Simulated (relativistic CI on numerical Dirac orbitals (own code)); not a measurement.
**Ds45+: computed level list**

These numbers are calculated, not measured: Dirac-Coulomb-Breit CI, orbitals from a KLI potential per configuration, model QED (radiative potential, 1s self-energy scaled to tabulated hydrogen-like ionisation energies), unscaled Slater integrals (own radial code, finite nucleus).

CI space (outside the closed core [Kr] 4d10): 4f14 5s2 5p3, 4f14 5s 5p4, 4f14 5s2 5p2 5d, 4f14 5p5, 4f14 5s2 5p 5d2, 4f14 5s2 5p2 5f, 4f14 5s 5p3 5d, 4f14 5s2 5p2 5g, 4f14 5s2 5p 5f2, 4f14 5s 5p3 5f, 4f14 5p3 5d2, 4f12 5s2 5p5, 4f14 5s2 5p 5d 5f, 4f14 5s 5p3 5g, 4f14 5s2 5p2 6s, 4f14 5p4 5d. Levels of other configurations are missing.

```csv
No.,Configuration,Term,J,E (eV),%,Landé g,Lifetime (s),jj configuration (%)
41,4f14 5s2 5p 5d2,4G°,5/2,560.067,50,0.757,3.64e-13,5p1/2 5d3/2^2 (97)
42,4f14 5s 5p3 5d,2P°,1/2,563.200,49,0.695,8.96e-13,5s 5p3/2 5d5/2 (98)
43,4f14 5s 5p3 5d,2P°,3/2,566.153,30,1.335,3.16e-13,5s 5p3/2 5d5/2 (95)
44,4f14 5s 5p3 5d,2D°,5/2,568.215,34,1.100,2.73e-13,5s 5p3/2 5d5/2 (94)
45,4f14 5s2 5p 5d2,2P°,1/2,574.721,46,0.645,1.59e-13,5p1/2 5d3/2^2 (97)
46,4f14 5s 5p4,4P,3/2,574.789,80,1.567,4.12e-13,5s 5p1/2 5p3/2^3 (97)
47,4f14 5s2 5p 5d2,2D°,3/2,578.406,40,0.798,7.78e-14,5p1/2 5d3/2^2 (95)
48,4f14 5s 5p4,2D,5/2,582.955,67,1.315,3.96e-13,5s 5p1/2 5p3/2^3 (96)
49,4f14 5s 5p4,2P,1/2,592.292,62,1.352,1.70e-13,5s 5p1/2 5p3/2^3 (95)
50,4f14 5s 5p4,2D,3/2,592.799,46,1.078,1.76e-13,5s 5p1/2 5p3/2^3 (95)
51,4f14 5s2 5p 5d2,4G°,7/2,603.143,52,1.017,1.31e-12,5p1/2 5d3/2 5d5/2 (96)
52,4f14 5s2 5p 5d2,2D°,5/2,604.561,24,1.056,9.40e-13,5p1/2 5d3/2 5d5/2 (96)
53,4f14 5s2 5p 5d2,2H°,9/2,606.078,52,1.006,1.90e-12,5p1/2 5d3/2 5d5/2 (92)
54,4f14 5s2 5p 5d2,4D°,3/2,606.693,43,1.151,8.99e-13,5p1/2 5d3/2 5d5/2 (97)
55,4f14 5s2 5p 5d2,4P°,1/2,607.681,49,1.793,8.80e-13,5p1/2 5d3/2 5d5/2 (98)
56,4f14 5s2 5p2 5g,2G,7/2,615.797,41,0.885,1.28e-12,5p1/2^2 5g7/2 (99)
57,4f14 5s2 5p2 5g,2G,9/2,618.710,37,1.109,1.48e-12,5p1/2^2 5g9/2 (99)
58,4f14 5s2 5p 5d2,4D°,5/2,619.392,26,1.142,1.07e-13,5p1/2 5d3/2 5d5/2 (93)
59,4f14 5s2 5p 5d2,2F°,7/2,619.643,42,1.097,1.17e-13,5p1/2 5d3/2 5d5/2 (86)
60,4f14 5s2 5p 5d2,2P°,3/2,622.960,31,1.330,1.05e-13,5p1/2 5d3/2 5d5/2 (95)
61,4f14 5s2 5p2 5f,2G°,7/2,640.172,56,0.933,6.69e-13,5p1/2 5p3/2 5f5/2 (95)
62,4f14 5s2 5p2 5f,4G°,5/2,640.237,46,0.895,6.91e-13,5p1/2 5p3/2 5f5/2 (95)
63,4f14 5s2 5p2 5d,2D,3/2,640.767,29,1.196,1.39e-13,5p3/2^2 5d3/2 (94)
64,4f14 5s2 5p2 5d,4D,5/2,641.758,27,1.168,1.70e-13,5p3/2^2 5d3/2 (95)
65,4f14 5s2 5p2 5f,4F°,3/2,641.916,71,0.570,7.54e-13,5p1/2 5p3/2 5f5/2 (97)
66,4f14 5s2 5p2 5d,4P,1/2,642.397,48,1.701,1.52e-13,5p3/2^2 5d3/2 (95)
67,4f14 5s2 5p2 5d,2F,7/2,642.584,43,1.107,1.88e-13,5p3/2^2 5d3/2 (99)
68,4f14 5s2 5p 5d2,4D°,7/2,644.856,25,1.252,1.53e-12,5p1/2 5d5/2^2 (56)
69,4f14 5s2 5p2 5f,2H°,9/2,646.985,32,1.079,6.33e-13,5p1/2 5p3/2 5f5/2 (47)
70,4f14 5s2 5p2 5f,2F°,5/2,647.085,55,1.000,5.99e-13,5p1/2 5p3/2 5f5/2 (91)
71,4f14 5s2 5p2 5f,4G°,9/2,647.296,40,1.102,9.56e-13,5p1/2 5p3/2 5f7/2 (44)
72,4f14 5s2 5p2 5f,2D°,3/2,649.516,54,0.982,7.33e-13,5p1/2 5p3/2 5f5/2 (84)
73,4f14 5s2 5p2 5f,2F°,7/2,650.167,28,1.150,4.07e-13,5p1/2 5p3/2 5f5/2 (71)
74,4f14 5s2 5p2 5d,2D,3/2,650.433,70,0.829,1.78e-13,5p3/2^2 5d3/2 (97)
75,4f14 5s2 5p2 5f,2P°,1/2,651.212,63,0.428,7.69e-13,5p1/2 5p3/2 5f5/2 (98)
76,4f14 5s2 5p2 5f,4F°,5/2,653.470,17,1.101,8.10e-13,5p1/2 5p3/2 5f7/2 (51)
77,4f14 5s2 5p2 5f,4F°,9/2,653.566,55,1.245,7.78e-13,5p1/2 5p3/2 5f7/2 (95)
78,4f14 5s2 5p2 5f,2P°,3/2,654.257,21,1.290,5.96e-13,5p1/2 5d5/2^2 (62)
79,4f14 5s2 5p2 5f,2F°,7/2,656.163,45,1.093,9.29e-13,5p1/2 5p3/2 5f7/2 (93)
80,4f14 5s2 5p2 5f,2H°,11/2,656.233,64,1.151,9.80e-13,5p1/2 5p3/2 5f7/2 (99)
81,4f14 5s2 5p2 5f,2D°,5/2,656.720,51,1.218,7.46e-13,5p1/2 5p3/2 5f7/2 (72)
82,4f14 5s2 5p 5d2,2P°,1/2,664.536,69,0.661,5.18e-13,5p1/2 5d5/2^2 (97)
83,4f14 5s2 5p2 5f,2F°,5/2,666.509,43,0.969,6.93e-13,5p1/2 5p3/2 5f7/2 (72)
84,4f14 5s2 5p2 5f,2P°,3/2,668.401,37,1.106,6.07e-13,5p1/2 5p3/2 5f7/2 (74)
85,4f14 5s2 5p2 5f,2G°,9/2,668.476,42,1.071,4.08e-13,5p1/2 5p3/2 5f7/2 (53)
86,4f14 5s2 5p2 5f,2F°,7/2,669.225,28,1.159,3.21e-13,5p1/2 5p3/2 5f7/2 (49)
87,4f14 5s2 5p2 5d,2F,7/2,670.999,51,1.243,7.70e-11,5p3/2^2 5d5/2 (99)
88,4f14 5s2 5p2 5d,4F,9/2,671.697,64,1.251,8.21e-10,5p3/2^2 5d5/2 (99)
89,4f14 5s2 5p2 5d,2P,1/2,676.960,58,1.194,2.45e-12,5p3/2^2 5d5/2 (97)
90,4f14 5s2 5p2 5d,2D,5/2,683.302,74,1.206,2.95e-10,5p3/2^2 5d5/2 (99)
91,4f14 5s2 5p2 5d,2P,3/2,691.119,44,1.207,5.86e-13,5p3/2^2 5d5/2 (97)
92,4f14 5s2 5p2 5d,2D,5/2,695.498,51,1.188,4.15e-13,5p3/2^2 5d5/2 (96)
93,4f14 5p5,2P°,3/2,701.122,86,1.310,1.87e-13,5p3/2^3 (86)
94,4f14 5s 5p3 5d,6D°,3/2,726.941,36,1.301,5.87e-13,5s 5p1/2 5p3/2^2 5d3/2 (94)
95,4f14 5s 5p3 5d,6D°,1/2,727.552,47,2.153,8.28e-13,5s 5p1/2 5p3/2^2 5d3/2 (98)
96,4f14 5s 5p3 5d,4F°,5/2,728.899,37,1.230,8.48e-13,5s 5p1/2 5p3/2^2 5d3/2 (96)
97,4f14 5s 5p3 5d,4G°,7/2,734.228,35,1.189,5.79e-13,5s 5p1/2 5p3/2^2 5d3/2 (96)
98,4f14 5s 5p3 5d,2G°,9/2,741.009,43,1.161,6.52e-13,5s 5p1/2 5p3/2^2 5d3/2 (97)
99,4f14 5s 5p3 5d,4F°,3/2,743.202,54,0.716,2.86e-13,5s 5p1/2 5p3/2^2 5d3/2 (95)
100,4f14 5s 5p3 5f,4F,7/2,746.844,29,1.142,6.08e-13,5s 5p3/2 5f5/2 (97)
101,4f14 5s 5p3 5d,4P°,5/2,747.003,31,1.365,1.36e-13,5s 5p1/2 5p3/2^2 5d3/2 (95)
102,4f14 5s 5p3 5d,4D°,7/2,747.879,34,1.239,1.55e-13,5s 5p1/2 5p3/2^2 5d3/2 (92)
103,4f14 5s 5p3 5f,4F,5/2,748.121,30,1.055,5.51e-13,5s 5p3/2 5f5/2 (98)
104,4f14 5s 5p3 5d,4D°,1/2,748.590,69,0.542,2.04e-13,5s 5p1/2 5p3/2^2 5d3/2 (92)
105,4f14 5s 5p3 5d,4P°,3/2,749.011,33,1.466,1.23e-13,5s 5p1/2 5p3/2^2 5d3/2 (97)
106,4f14 5s 5p3 5f,4D,3/2,749.732,33,0.949,5.56e-13,5s 5p3/2 5f5/2 (98)
107,4f14 5s 5p3 5f,4D,1/2,750.538,58,-0.042,5.34e-13,5s 5p3/2 5f5/2 (98)
108,4f14 5s 5p3 5f,4G,9/2,750.550,26,1.199,6.20e-13,5s 5p3/2 5f5/2 (83)
109,4f14 5s 5p3 5d,2D°,3/2,751.944,29,0.956,1.55e-13,5s 5p1/2 5p3/2^2 5d3/2 (97)
110,4f14 5s2 5p2 6s,4P,3/2,752.314,89,1.675,2.11e-13,5p1/2 5p3/2 6s (100)
```

Energies count from the lowest computed level; ° marks odd parity; lifetimes are radiative, by E1, M1, E2, M2, E3 decay to levels of this space only. Filled j subshells are mostly left out of the jj labels.

The mean weight of the leading LS term, summed over parents, in these 70 levels is 46 %, and that of the leading jj configuration (from the same eigenvectors) 90 %, so jj coupling describes them better and the LS labels are nominal.

At this charge energies of transitions that change n are usually good to better than 1 %, and those within a shell (Δn = 0) to a few per cent.

LS names give the leading component of a level, which can be under half, so a name can repeat, a term be missing and a line seem to break the LS rules.

The calculation behind this took 2 s (wall time) on one thread (processor not recorded).
